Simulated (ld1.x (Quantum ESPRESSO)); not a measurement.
## Scattering properties, PAW potential for copper (Cu)

| Property | Result |
| --- | --- |
| Element | Cu (Z = 29) |
| Generator | ld1.x (Quantum ESPRESSO) 7.5 |
| Type | PAW |
| Functional | BLYP |
| Relativity | fully relativistic |
| Frozen core | [Ne] |
| Valence charge | 19 |
| Reference configuration | 3s2 3p6 3d10 4s0 4p1 |
| Partial waves | 3s (bound): rcut 0.95, rcutus 1.10 bohr; 4s (bound, empty): rcut 0.95, rcutus 1.10 bohr; 3p (bound): rcut 1.05, rcutus 1.35 bohr; 4p (bound): rcut 1.05, rcutus 1.35 bohr; 3d (bound): rcut 1.20, rcutus 1.35 bohr; 3d channel at -0.15 Ry: rcut 1.20, rcutus 1.35 bohr |
| Local potential | all-electron potential smoothed inside 0.85 bohr (lloc = -1) |
| Core correction | Bessel-smoothed model core inside 0.50 bohr |
| Augmentation charge | BESSEL, radius 0.85 bohr |

Open shells are filled in proportion to 2j + 1 (rel_dist='average').

The phase is arctan(r·u′/u) with u = r·R(r), unwrapped; energies in Ry, scanned from -11 to 5 Ry. A pole is an energy at which the radial function vanishes at the test radius. The pseudo phase is shifted by a multiple of π to meet the all-electron one at the reference energy, and phase errors are pseudo minus all-electron; the curves can meet again beyond the range given. Levels narrower than the energy grid can be missing from the lists of poles.

```tsv
channel	radius (bohr)	reference energy (Ry)	poles, all-electron	poles, pseudo	unbroken range about the reference energy with phases within 0.05 rad	phase error 1 Ry above the reference energy (rad)
s	1.49	-0.45	-8.22	-8.22	the whole range	+0.000
p1/2	1.49	-0.13	-5.08	-5.12	-4.0 to 1.8	-0.008
p3/2	1.49	-0.12	-4.86	-4.97	-5.5 to 1.9	-0.006
d3/2	1.49	-0.53	0.48	0.48	the whole range	-0.000
d5/2	1.49	-0.51	0.52	0.52	the whole range	-0.000
```

The ghost test of this file was not conclusive.

Phases in the d3/2 channel:

| E (Ry) | all-electron | pseudo |
| --- | --- | --- |
| -11.00 | 1.372 | 1.372 |
| -10.76 | 1.369 | 1.369 |
| -10.52 | 1.367 | 1.367 |
| -10.28 | 1.365 | 1.365 |
| -10.04 | 1.362 | 1.363 |
| -9.80 | 1.360 | 1.360 |
| -9.56 | 1.357 | 1.357 |
| -9.32 | 1.355 | 1.355 |
| -9.08 | 1.352 | 1.352 |
| -8.84 | 1.349 | 1.349 |
| -8.60 | 1.345 | 1.346 |
| -8.36 | 1.342 | 1.342 |
| -8.12 | 1.339 | 1.339 |
| -7.88 | 1.335 | 1.335 |
| -7.64 | 1.332 | 1.332 |
| -7.40 | 1.328 | 1.328 |
| -7.16 | 1.323 | 1.323 |
| -6.92 | 1.319 | 1.319 |
| -6.68 | 1.314 | 1.314 |
| -6.44 | 1.309 | 1.310 |
| -6.20 | 1.304 | 1.304 |
| -5.96 | 1.298 | 1.298 |
| -5.72 | 1.292 | 1.292 |
| -5.48 | 1.286 | 1.286 |
| -5.24 | 1.279 | 1.279 |
| -5.00 | 1.271 | 1.271 |
| -4.76 | 1.262 | 1.263 |
| -4.52 | 1.253 | 1.253 |
| -4.28 | 1.243 | 1.243 |
| -4.04 | 1.231 | 1.231 |
| -3.80 | 1.218 | 1.218 |
| -3.56 | 1.204 | 1.204 |
| -3.32 | 1.186 | 1.186 |
| -3.08 | 1.166 | 1.166 |
| -2.84 | 1.142 | 1.142 |
| -2.60 | 1.112 | 1.112 |
| -2.36 | 1.074 | 1.074 |
| -2.12 | 1.025 | 1.025 |
| -1.88 | 0.957 | 0.957 |
| -1.64 | 0.857 | 0.857 |
| -1.40 | 0.700 | 0.700 |
| -1.16 | 0.430 | 0.430 |
| -0.92 | -0.033 | -0.033 |
| -0.68 | -0.609 | -0.609 |
| -0.44 | -1.031 | -1.031 |
| -0.20 | -1.274 | -1.274 |
| 0.04 | -1.419 | -1.419 |
| 0.28 | -1.513 | -1.513 |
| 0.52 | -1.580 | -1.580 |
| 0.76 | -1.631 | -1.631 |
| 1.00 | -1.672 | -1.672 |
| 1.24 | -1.706 | -1.706 |
| 1.48 | -1.737 | -1.737 |
| 1.72 | -1.764 | -1.764 |
| 1.96 | -1.790 | -1.790 |
| 2.20 | -1.815 | -1.815 |
| 2.44 | -1.839 | -1.839 |
| 2.68 | -1.864 | -1.864 |
| 2.92 | -1.890 | -1.890 |
| 3.16 | -1.917 | -1.917 |
| 3.40 | -1.945 | -1.945 |
| 3.64 | -1.976 | -1.976 |
| 3.88 | -2.011 | -2.010 |
| 4.12 | -2.049 | -2.048 |
| 4.36 | -2.092 | -2.091 |
| 4.60 | -2.142 | -2.140 |
| 4.84 | -2.200 | -2.198 |

Cost: the run behind this needed 4.2 s (wall time) on one thread (processor not recorded).
